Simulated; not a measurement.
Consider the ligand exchange at a B–N bond: `B[NH][GaH][CH3]` + `CC=N` → `BN=CC` + `[CH3][GaH][NH2]`.

Program: an electronic-structure code. Geometries: PBE0-D4/def2-TZVP. ΔE: electronic, gas phase. CCSD(T)/CBS adds triple-zeta CCSD(T) − MP2 to the extrapolated MP2 energy (def2 sets, frozen cores). DFT in def2-TZVPP. HSE06 is defined as in plane-wave codes. For Ga outer-core shells are correlated without core-valence functions, which leaves a few kJ/mol of doubt a bond. Scalar relativity is left out up to krypton. One conformer a species, not always the lowest.

| level | ΔE (kJ/mol) |
| --- | --- |
| HSE06-D4 | 7.2 |
| r2SCANh | 5.4 |

Question: What does CCSD(T)/CBS give? (Best estimate.)

Answer: the program gave: +17.2 kJ/mol. The listed levels differ from it by -10.0, -11.8 kJ/mol.

Largest T1 diagnostic among the species: 0.015.

Leaving LDA and LC-ωPBE aside and taking each functional with its dispersion term where it has one, the values, not all of them listed here, spread over 18.5 kJ/mol, from PBE-D4 to ωB97X-V. LDA lies −10.4 kJ/mol from PBE without D4. From BLYP to BHLYP (50 % exact exchange), in def2-TZVPP and without D4, ΔE moves by +16.9 kJ/mol.

CCSD(T)/CBS has its own doubt, a few kJ/mol and more with outer-core shells, so smaller differences from it don't rank the levels.

Wall-clock times of runs on species here (8 to 11 atoms): PBE-D4/def2-TZVPP single point (4 runs), 1.1 to 2.9 s each; PBE0-D4/def2-TZVP vibrational analysis (4 runs), 29 s to 2.1 min each. They ran on 2 to 4 threads of AMD EPYC 7B13 or Arm Neoverse V2 (where recorded). Some hosts were shared, so the times are rough. The program was a development build.
